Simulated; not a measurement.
Results of a calculation; reference values are marked as such.
Species: the californium ion Cf+. Configuration: [Rn] 5f8 7s2 7p1 (not the ground configuration).

Level of theory: scalar-relativistic Kohn-Sham, r2SCAN, spin-polarised, spherical densities, finite nucleus; open shells are filled with parallel spins first (spin-orbit coupling, left out, can overturn this in heavy ions); meta-GGA in the generalised Kohn-Sham scheme; Fermi nuclear charge, rms radius 5.84 fm (estimated from 0.836 A^(1/3) + 0.57 fm) (a radial shooting solver on a logarithmic mesh with Libxc functionals).

Energy parts (hartree):
total: -32916.2598
kinetic: 39793.2504
electron-nucleus: -84247.8666
Hartree: 12067.6828
exchange-correlation: -529.3264

Orbitals (lengths in bohr, moments of r in powers of bohr):
| orbital | occ. | eigenvalue (hartree) | <r^2> |
|---|---|---|---|
| 1s up | 1 | -4985.193 | 0.0002180 |
| 1s down | 1 | -4985.192 | 0.0002180 |
| 2s up | 1 | -957.5204 | 0.003226 |
| 2s down | 1 | -957.5204 | 0.003226 |
| 2p up | 3 | -776.8137 | 0.002992 |
| 2p down | 3 | -776.8132 | 0.002992 |
| 3s up | 1 | -247.8165 | 0.02067 |
| 3s down | 1 | -247.7714 | 0.02067 |
| 3p up | 3 | -198.2375 | 0.02277 |
| 3p down | 3 | -198.1896 | 0.02277 |
| 3d up | 5 | -159.1850 | 0.01910 |
| 3d down | 5 | -159.1484 | 0.01910 |
| 4s up | 1 | -66.34000 | 0.09404 |
| 4s down | 1 | -66.31947 | 0.09410 |
| 4p up | 3 | -50.13467 | 0.1116 |
| 4p down | 3 | -50.12222 | 0.1116 |
| 4d up | 5 | -35.18931 | 0.1210 |
| 4d down | 5 | -35.17310 | 0.1210 |
| 4f up | 7 | -19.91750 | 0.1159 |
| 4f down | 7 | -19.88079 | 0.1159 |
| 5s up | 1 | -15.82706 | 0.3914 |
| 5s down | 1 | -15.70332 | 0.3886 |
| 5p up | 3 | -10.70981 | 0.5007 |
| 5p down | 3 | -10.53960 | 0.4970 |
| 5d up | 5 | -5.63686 | 0.6741 |
| 5d down | 5 | -5.43503 | 0.6716 |
| 5f up | 7 | -0.96260 | 1.389 |
| 5f down | 1 | -0.77237 | 1.497 |
| 6s up | 1 | -2.86992 | 1.802 |
| 6s down | 1 | -2.71944 | 1.861 |
| 6p up | 3 | -1.57547 | 2.724 |
| 6p down | 3 | -1.47952 | 2.850 |
| 7s up | 1 | -0.49842 | 11.73 |
| 7s down | 1 | -0.45910 | 11.59 |
| 7p up | 1 | -0.28655 | 19.21 |
| 7p down | 0 | -0.23393 | 18.21 |

The highest occupied level is 7p up at -7.798 eV. The density falls to 0.001 e/bohr^3 at r = 5.14 bohr. Spin moment in Bohr magnetons: 7. Summed over all electrons, <r^2> = 88.72 bohr^2, which gives a Langevin (diamagnetic) susceptibility term of -70.3 x 10^-6 cm^3/mol.

Run time: the run behind this took 0.43 s on one thread (processor not recorded).
